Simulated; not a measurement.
Program: an electronic-structure code. Geometries: PBE0-D4/def2-TZVP. ΔE: electronic, gas phase. CBS: MP2 limit from def2 TZ/QZ plus the TZ coupled-cluster correction, frozen cores. This one scheme is used for every species. Functionals use def2-TZVPP. One conformer a species, not always the lowest.

Consider the formal exchange of groups at a C–C bond: `BC(C=O)[SiH2]Cl` + SiH₄ → `BC([SiH3])[SiH2]Cl` + `C=O`.

`BC(C=O)[SiH2]Cl`:

Cartesian coordinates in Å:
```
B 1.402 0.692 -0.563
C 0.399 0.028 0.410
C -0.494 0.959 1.175
O -1.135 1.842 0.676
Si -0.702 -1.070 -0.679
Cl -2.086 -1.978 0.536
H 1.235 1.814 -0.928
H 2.327 0.053 -0.971
H 0.880 -0.714 1.062
H -0.531 0.778 2.270
H 0.128 -2.128 -1.296
H -1.424 -0.276 -1.692
```

SiH₄:

Cartesian coordinates in Å:
```
Si 0.000 0.000 0.000
H -0.818 -0.959 0.785
H -0.620 1.347 0.064
H 0.066 -0.448 -1.414
H 1.372 0.059 0.565
```

`BC([SiH3])[SiH2]Cl`:

Cartesian coordinates in Å:
```
B -0.842 -0.225 1.416
C -0.110 0.533 0.299
Si 1.565 -0.360 0.276
Si -0.837 0.300 -1.394
Cl -2.602 1.351 -1.555
H -1.149 -1.373 1.247
H -1.067 0.284 2.474
H 0.073 1.591 0.507
H 1.857 -0.982 1.595
H 1.551 -1.433 -0.753
H 2.630 0.626 -0.035
H 0.066 0.819 -2.451
H -1.134 -1.131 -1.628
```

`C=O`:

Cartesian coordinates in Å:
```
C -0.001 -0.004 -0.003
O 0.298 0.935 0.674
H -0.924 -0.014 -0.618
H 0.626 -0.916 -0.054
```

```csv
level,ΔE (kcal/mol),difference from CCSD(T)/CBS
PBE-D4,-4.2,1.7
ωB97X-V,-4.3,1.6
PBE,-3.7,2.2
r2SCAN,-3.8,2.1
PBE0,-4.5,1.4
CCSD/def2-TZVPP,-5.2,0.7
HF/def2-QZVPP,-3.5,2.4
MP2/def2-QZVPP,-6.1,-0.2
SCS-MP2/def2-QZVPP,-5.7,0.2
HF/CBS(def2),-3.5,2.4
CCSD(T)/CBS,-5.9,0
```

Largest T1 diagnostic among the species: 0.015.

The D4 term adds −0.8 kcal/mol with B3LYP and −0.4 kcal/mol with PBE0; it sums over pairs of atoms, weighted by their polarisabilities, and B3LYP, whose exchange is more repulsive, gets the larger term. In def2-TZVPP, CCSD(T) changes the Hartree–Fock value by −1.9 kcal/mol (the triples alone add +0.0 kcal/mol) and MP2 changes it by −2.2 kcal/mol. From PBE to PBE0 (25 % exact exchange), in def2-TZVPP and without D4, ΔE moves by −0.8 kcal/mol.

B3LYP here is the variant with VWN-RPA as its local correlation; programs differ in this.

CCSD(T)/CBS has its own doubt, a few kJ/mol and more with outer-core shells, so smaller differences from it don't rank the levels.

Wall times of runs on species here (4 to 13 atoms): PBE-D4/def2-TZVPP single point (4 runs), 0.4 to 4.3 s each on 2 to 4 threads; PBE0-D4/def2-TZVPP single point (4 runs), 0.35 to 6 s each on 2 to 4 threads; wB97X-V/def2-TZVPP single point (4 runs), 0.95 to 14 s each on 2 to 4 threads; CCSD(T)/def2-QZVPP single point (2 runs), 7 to 12 s each on 2 threads; MP2/def2-QZVPP single point (2 runs), 42 to 48 s each on 4 threads; CCSD(T)/def2-TZVPP single point (4 runs), 1 s to 6.5 min each on 2 to 4 threads. The processor was Arm Neoverse V1 (where recorded). Some hosts were shared, and the program was a development build.
